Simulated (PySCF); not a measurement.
# Field gradients at the hydrogen positions

C5H10F2OSi.
Z-matrix (Å and degrees, PBE0-D3(BJ)/def2-SVP geometry), rows numbered from 1:
```
C 
C   1  1.5131
C   2  1.5308  1  113.01
Si  3  1.8819  2  109.87  1  -177.27
C   4  1.9084  3  100.80  2    45.14
F   5  1.3879  4  107.59  3    75.70
C   5  1.5272  4  110.67  3   -41.10
F   7  1.3792  5  106.39  4   -71.70
O   7  1.3672  5  115.26  4    51.58
H   1  1.0993  2  110.36  3  -179.71
H   1  1.1006  2  110.06  3    60.84
H   1  1.0993  2  110.53  3   -59.22
H   2  1.1055  1  108.91  3   121.69
H   3  1.1014  2  109.93  1    59.30
H   3  1.1037  2  108.95  1   -58.19
H   4  1.4938  3  111.38  2   -72.33
H   4  1.4911  3  113.68  2   162.68
H   5  1.1028  4  114.24  3  -163.46
H   7  1.1031  5  109.96  4   171.04
```

Level: PBE0/pcSseg-1 (PySCF, non-relativistic); Q(2H) = 0.00286 b; rigid geometry, the same for H and D, with no vibrational averaging.

Problem. Rank these positions by the coupling χzz of a deuteron there, largest first.
A. H10 (methyl hydrogen)
B. H17 (Si–H hydrogen)
C. H13 (methine hydrogen)
D. H18 (methine hydrogen)

Solution. A (197 kHz), D (186 kHz), C (179 kHz), B (95 kHz).

Problem. Tabulate Vzz, the asymmetry η and χzz = 234.96 MHz × Q × Vzz for every hydrogen position.

Solution. 
| atom | bonded to | bond length (Å) | Vzz (au) | η | χzz (kHz) |
| --- | --- | --- | --- | --- | --- |
| H10 | C1 | 1.099 | 0.2927 | 0.03 | 197 |
| H11 | C1 | 1.101 | 0.2901 | 0.03 | 195 |
| H12 | C1 | 1.099 | 0.2934 | 0.03 | 197 |
| H13 | C2 | 1.105 | 0.2665 | 0.04 | 179 |
| H14 | C3 | 1.101 | 0.2940 | 0.04 | 198 |
| H15 | C3 | 1.104 | 0.2871 | 0.03 | 193 |
| H16 | Si4 | 1.494 | 0.1404 | 0.01 | 94 |
| H17 | Si4 | 1.491 | 0.1419 | 0.01 | 95 |
| H18 | C5 | 1.103 | 0.2769 | 0.08 | 186 |
| H19 | C7 | 1.103 | 0.2667 | 0.03 | 179 |

Problem. Average by the element that carries the hydrogen.

Solution. on C: 190 kHz over 8 positions, mean bond length 1.102 Å; on Si: 95 kHz over 2 positions, mean bond length 1.492 Å.

The structure is a single PBE0-D3(BJ)/def2-SVP conformer in the gas phase; no vibrational or solvent corrections. With so small a basis the couplings can be 20 % off.

The PBE0/pcSseg-1 NMR shielding run behind this (19 atoms in its input) took 88 s of wall time on one thread of Arm Neoverse N1, with a peak memory of 1 GiB. The host was shared with other jobs.
